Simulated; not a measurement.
A structure relaxed at PBE0-D4/def2-TZVP, charge 0, multiplicity 1:

```xyz
12

B     1.3298   -1.2485   -0.5887
C     1.1556    0.2542   -0.4020
Ge   -0.8333    0.2474   -0.2421
N    -1.2116    0.6817    1.5034
H     1.3068   -1.7329   -1.6857
H     1.3917   -1.9765    0.3611
H     1.4836    0.6784    0.5480
H     1.3928    0.9016   -1.2452
H    -1.3955    1.2214   -1.3024
H    -1.4521   -1.1442   -0.4746
H    -2.1615    0.4764    1.7810
H    -1.0063    1.6409    1.7472
```

Task: Give its formula and SMILES.

Result: CH8BGeN, `B[CH2][GeH2][NH2]`.

Task: Summarise the bond lengths by kind.

Result: 1 × B–C 1.524 Å; 2 × B–H 1.198 to 1.199 Å; 1 × C–Ge 1.995 Å; 2 × C–H 1.089 to 1.091 Å; 1 × Ge–N 1.838 Å; 2 × Ge–H 1.541 to 1.546 Å; 2 × H–N 1.011 Å.

All numbers were calculated with an electronic-structure code.

Wall-clock time of a run on this molecule (12 atoms): PBE0-D4/def2-TZVP relaxation, 25 s. It ran on 4 threads of Arm Neoverse V1. The host was shared, and the program was a development build.
